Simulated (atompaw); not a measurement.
## PBE PAW (atompaw) dataset for zinc, scalar-relativistic all-electron reference.

```
Element                 : zinc
Generator               : atompaw 4.2.0.5
Type                    : PAW
Functional              : PBE
Relativity              : scalar-relativistic
Frozen core             : [Ne] 3s2
Valence charge          : 18
Reference configuration : 3p6 3d10 4s2 4p0
Partial waves           : 4s (bound): rc 2.35 bohr; 4s channel at 0.6 Ry: rc 2.35 bohr; 3p (bound): rc 1.05 bohr; 4p (bound, empty): rc 2.35 bohr; 3d (bound): rc 1.10 bohr; 3d channel at 0.4 Ry: rc 1.10 bohr
Local potential         : troulliermartins scheme with l = 3 at 0 Ry, radius 1.85 bohr
Core correction         : smooth core density matched at 2.15 bohr
Augmentation charge     : gaussian compensation charge, radius 2.35 bohr; PAW radius 2.35 bohr; waves and projectors: custom rrkj gramschmidtortho
```

All-electron outer shells of the reference configuration (PBE, scalar-relativistic, ld1.x):

```csv
shell,level (eV),outermost node (bohr),outermost maximum (bohr)
2p,-1004.03,–,0.15
3s,-129.23,0.28,0.59
3p,-83.40,0.25,0.59
3d,-10.14,–,0.57
4s,-5.98,0.85,2.09
4p,-1.12,0.92,3.08
```

(1) Estimate the cutoffs (Ry, on a coarse ladder) from which the occupation-weighted sum of valence levels, in a spherical-Bessel basis at the reference potential, stays within 10 and 1 mRy of its value at 400 Ry.

(2) Does the potential have ghost states?

(3) Is the overlap operator S = 1 + Σ q|β⟩⟨β| positive definite (Bessel basis up to 400 Ry)?

Results:

(1) 140 Ry and 200 Ry.

(2) No extra level below or beside the all-electron valence levels (s, p, d, f tested).

(3) Yes: its lowest eigenvalue is 0.32 (s channel).

The atompaw run behind this needed 3.8 s of wall time on one thread (processor not recorded).
